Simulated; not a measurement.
## One elementary step

Start structure (CH8N2Si, closed shell), relaxed at PBE0-D4/def2-TZVP:

Si1  (-0.531, 0.779, 0.658)
N2  (0.417, -0.642, 0.650)
C3  (0.453, -1.612, -0.421)
N4  (-0.153, 1.726, -0.717)
H5  (0.771, 2.091, -0.879)
H6  (-0.239, 1.379, 1.992)
H7  (-2.008, 0.590, 0.536)
H8  (0.752, -0.987, 1.535)
H9  (-0.236, -2.453, -0.267)
H10  (0.175, -1.123, -1.357)
H11  (1.459, -2.020, -0.557)
H12  (-0.862, 2.274, -1.172)
(Å)

The step: CH₈N₂Si ([CH3][NH][SiH2][NH2]) → SiNH₃ ([NH][SiH2]) + CH₅N ([CH3][NH2]) (still joined by a long Si–N bond); bonds formed: N2–H5; bonds broken: N4–H5; bonds weakened to dative contacts: Si1–N2. Basis: def2-TZVPP and def2-QZVPP; cores frozen in the correlated methods. Extrapolation: Hartree–Fock as exp(−7.88 √X), correlation as X^−2.97. Energies below are by CCSD(T) at an estimated basis limit (MP2 extrapolated from triple and quadruple zeta, plus CCSD(T) − MP2 in triple zeta).

Q: What are the electronic barrier and the energy of the step, from the start structure to the end structure? (Judge from chemistry; the value comes from the calculation.)

A: By the calculation: Barrier 211.9 kJ/mol; step energy 179.8 kJ/mol (uphill); reverse barrier, their difference, 32.1 kJ/mol. Barrier and step energy count from the start structure, the reverse barrier from the end structure.

The saddle point: One imaginary mode of 1264i cm⁻¹.
```
  pair  start (Å)  saddle (Å)  end (Å)
 N2–H5       3.15        1.21     1.02
Si1–N2       1.71        1.86     1.92
 N4–H5       1.01        1.44     2.53
```

Zero-point energy (harmonic, PBE0-D4): ZPE is 257.0 kJ/mol at the start and 246.8 kJ/mol at the saddle, so the barrier goes from 211.9 to 201.7 kJ/mol.

First-order rate constant out of the start structure at 498 K by transition-state theory, with harmonic vibrational free energies alone and no tunnelling: ΔA‡ = 207.7 kJ/mol, so k = (kB T/h) exp(−ΔA‡/kB T) ≈ 10^-9 s⁻¹ (an order of magnitude at best: rotation, the number of equivalent paths and anharmonicity are left out).

No T1 diagnostic of these runs exceeds 0.013.

Labels in which every atom is bracketed show which atoms are joined, not bond orders.

For scale, one of the runs: CCSD(T)/def2-TZVPP, 247 basis functions (an equivalent command: `dft run in.yaml --threads 4`). Hardware: 4 CPU threads, shared host. Wall time 100 s; peak host memory 5.1 GiB.
